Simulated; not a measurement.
Reactions of F₂H₄O₂Si₂ (`O[SiH2]O[SiH](F)F`).

Computed with an electronic-structure code on PBE0-D4/def2-TZVP structures; ΔE is electronic, products minus reactants. CCSD(T)/CBS adds triple-zeta CCSD(T) − MP2 to the extrapolated MP2 energy (def2 sets, frozen cores). This one scheme is used for every species. Open shells (•) are unrestricted, without spin–orbit coupling. For As outer-core shells are correlated without core-valence functions, which leaves a few kJ/mol of doubt a bond. Scalar relativity is left out up to krypton. One conformer a species, not always the lowest.

Problem. Order these by ΔE at CCSD(T)/CBS, lowest first. (Best estimate.)
A. `O[SiH2]O[SiH](F)F` + H–F → `F[SiH2]O[SiH](F)F` + H₂O
B. `O[SiH2]O[SiH](F)F` + arsine → `O[SiH2][AsH2]` + `O[SiH](F)F`
C. `O[SiH2]O[SiH](F)F` + `BN` → `NB[SiH2]O` + `O[SiH](F)F`
D. `O[SiH2]O[SiH](F)F` + `O[Si@H](Cl)[Si@H](F)Cl` → `F[SiH2]O[SiH](F)F` + `O[Si@@H](Cl)[Si@@H](O)Cl`
E. `O[SiH2]O[SiH](F)F` + `C=C[SiH2]S` → `C=C[SiH2]S[SiH](F)F` + `O[SiH2]O`
F. `O[SiH2]O[SiH](F)F` + `F[Si](F)(F)[SiH2]Cl` → `F[SiH](F)[Si](F)(F)F` + `O[SiH2]O[SiH2]Cl`
G. `O[SiH2]O[SiH](F)F` → `[O][SiH2]O`• + `F[SiH]F`•

Solution. A (-10.0 kcal/mol), D (-2.1 kcal/mol), F (+8.3 kcal/mol), E (+16.2 kcal/mol), B (+24.4 kcal/mol), C (+37.1 kcal/mol), G (+149.5 kcal/mol).

Largest T1 diagnostic: 0.019, for `[O][SiH2]O`•.

Wall-clock times of runs on species here (2 to 13 atoms): PBE0-D4/def2-TZVP relaxation (19 runs), 0.76 to 96 s each on 2 to 4 threads, plus one NVIDIA H100 GPU for 2 of the runs; PBE0-D4/def2-TZVP vibrational analysis (15 runs), 0.8 s to 3.6 min each on 2 to 4 threads. They ran on various AMD EPYC, Arm Neoverse and Intel Xeon processors (where recorded). Some hosts and some GPUs were shared, and the program was a development build.
